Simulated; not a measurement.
Calculated with an electronic-structure code (gas phase, PBE0-D4/def2-TZVP geometries, no zero-point term in ΔE). CCSD(T)/CBS is the MP2 limit (def2-TZVPP, def2-QZVPP) plus CCSD(T) − MP2 in def2-TZVPP, frozen cores. Functionals use def2-TZVPP. B3LYP here is the variant with VWN-RPA as its local correlation; programs differ in this. Elements past krypton have def2 core potentials. For Sb, Te outer-core shells are correlated without core-valence functions, which leaves a few kJ/mol of doubt a bond. One conformer a species, not always the lowest.

`C[CH](S)[SbH2]` + H₂Te → `[SbH2][TeH]` + `CCS`  (ligand exchange at the Sb–C bond)

```csv
level,ΔE (kJ/mol),difference from CCSD(T)/CBS
PBE-D4,-111.1,-3.8
r2SCAN-D4,-113.1,-5.8
PBE0-D4,-115.1,-7.8
B3LYP-D4,-113.3,-6.0
ωB97X-V,-108.7,-1.4
ωB97M-V,-108.5,-1.2
PBE,-116.6,-9.3
r2SCAN,-114.7,-7.4
B3LYP,-122.3,-15.0
HF/def2-TZVPP,-130.7,-23.4
MP2/def2-TZVPP,-99.8,7.5
CCSD/def2-TZVPP,-102.0,5.3
CCSD(T)/def2-TZVPP,-98.3,9.0
MP2/def2-QZVPP,-105.2,2.1
SCS-MP2/def2-QZVPP,-106.7,0.6
MP2/CBS(def2),-108.8,-1.5
CCSD(T)/CBS,-107.3,0
```

Largest T1 diagnostic among the species: 0.012.

The D4 term adds +9.0 kJ/mol with B3LYP and +4.8 kJ/mol with PBE0; it sums over pairs of atoms, weighted by their polarisabilities, and B3LYP, whose exchange is more repulsive, gets the larger term. In def2-TZVPP, CCSD(T) changes the Hartree–Fock value by +32.4 kJ/mol (the triples alone add +3.7 kJ/mol) and MP2 changes it by +30.9 kJ/mol.

CCSD(T)/CBS has its own doubt, a few kJ/mol and more with outer-core shells, so smaller differences from it don't rank the levels.

Wall-clock times of runs on species here (3 to 11 atoms): PBE0-D4/def2-TZVPP single point (4 runs), 0.25 to 2.9 s each on 2 to 4 threads; CCSD(T)/def2-QZVPP single point, 3 s on 2 threads; wB97M-V/def2-TZVPP single point (4 runs), 0.95 to 11 s each on 2 to 4 threads; PBE0-D4/def2-TZVP vibrational analysis (3 runs), 1.5 to 50 s each on 2 to 4 threads. They ran on Arm Neoverse V2 or Intel Xeon Platinum 8259CL (where recorded). Some hosts were shared with other jobs. The program was a development build.
